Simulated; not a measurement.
Isolated molecules relaxed with PBE0-D4/def2-TZVP; ΔE leaves out vibrations. CBS: MP2 limit from def2 TZ/QZ plus the TZ coupled-cluster correction, frozen cores. This one scheme is used for every species. DFT in def2-TZVPP. One conformer a species, not always the lowest.

Reaction (substitution at a C–O bond): `O=C([SiH3])O[SiH3]` + `OCO` → `O=C([SiH3])OCO` + `O[SiH3]`

```csv
level,ΔE (kJ/mol),difference from CCSD(T)/CBS
PBE-D4,-10.9,2.1
r2SCAN-D4,-15.2,-2.2
PBE0-D4,-11.4,1.6
ωB97X-V,-12.9,0.1
ωB97M-V,-12.5,0.5
B2PLYP,-12.8,0.2
MP2/def2-TZVPP,-14.3,-1.3
SCS-MP2/def2-TZVPP,-12.8,0.2
HF/def2-QZVPP,-10.1,2.9
MP2/CBS(def2),-14.1,-1.1
CCSD(T)/CBS,-13.0,0
```

Largest T1 diagnostic among the species: 0.016.

CCSD(T)/CBS has its own doubt, a few kJ/mol and more with outer-core shells, so smaller differences from it don't rank the levels.

Wall-clock times of runs on species here: PBE0-D4/def2-TZVP vibrational analysis (2 runs), 22 s to 3.7 min each. They ran on 2 to 4 threads (processor not recorded). Development build of the program.
